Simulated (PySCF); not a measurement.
Computed with B3LYP-D3(BJ)/def2-TZVP in PySCF. Isolated molecules, 0 K electronic values unless said otherwise. One relaxed conformer stands for a flexible species; it need not be the lowest. B3LYP has the VWN-RPA correlation part, as in Gaussian. Excitations are Tamm–Dancoff values on a coarser integration grid. The basis has no diffuse functions, so Rydberg states are missing or too high.

Reference species (SMILES): `B/C=N/C` (neutral, multiplicity 1).

| Quantity | Result |
|---|---|
| HOMO | -6.92 eV |
| T1 excitation (TDA) | 3.54 eV |
| HOMO–LUMO gap | 4.92 eV |
| S1 excitation (TDA) | 3.83 eV |

Changed species: `CN/C=B/[H]`.

**Question.** Predict the effect on the HOMO, T1 excitation (TDA), HOMO–LUMO gap and S1 excitation (TDA).

**Answer.** the HOMO increases by 1.89 eV, to -5.03 eV; the T1 excitation (TDA) drops by 2.09 eV, to 1.45 eV; the HOMO–LUMO gap decreases by 1.56 eV, to 3.36 eV; the S1 excitation (TDA) falls by 1.91 eV, to 1.92 eV.
